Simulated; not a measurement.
Ga₃N₄⁻. Charge -1, multiplicity 1. Geometry PBE-D4/def2-SVPD, basis def2-TZVPD.

```xyz
7

Ga   -1.1781   -1.9893   -0.8344
Ga    1.2750    1.4151   -1.5536
Ga   -0.0921    0.5709    2.3890
N    -0.6898   -0.7653    0.8403
N     0.0496   -0.3087   -1.2922
N     0.6367    1.0764    0.4512
N    -0.0014    0.0010   -0.0003
```

| run | HOMO (eV) | LUMO (eV) |
| --- | --- | --- |
| A | -0.95 | 1.26 |
| B | -3.62 | 4.40 |
| C | -1.62 | 1.90 |
| D | -0.75 | 1.18 |
| E | -0.62 | 1.30 |
| F | -3.56 | 3.60 |

Another isomer (singlet) lies 0.05 eV lower at PBE0-D4/def2-TZVPD; other spin states weren't run for this one.

**Question.** The runs used BLYP, HF, PBE, PBE0, r2SCAN, ωB97M-V. Estimate which is which.

**Answer.** A r2SCAN (0 % exact exchange); B HF (100 % exact exchange); C PBE0 (25 % exact exchange); D PBE (0 % exact exchange); E BLYP (0 % exact exchange); F ωB97M-V (range-separated). Exact exchange lowers occupied and raises empty levels; among semilocal functionals meta-GGAs tend to open the gap a little, and such runs are hard to tell apart. The gap grows from 1.91 eV (BLYP) to 8.02 eV (HF).

Time and hardware: 6 timed runs behind this (inputs of 7 atoms) needed 6.5 to 29 s of wall time each (median 11 s), on 4 threads of Arm Neoverse V1. The hosts were shared with other jobs. The program was a development build.
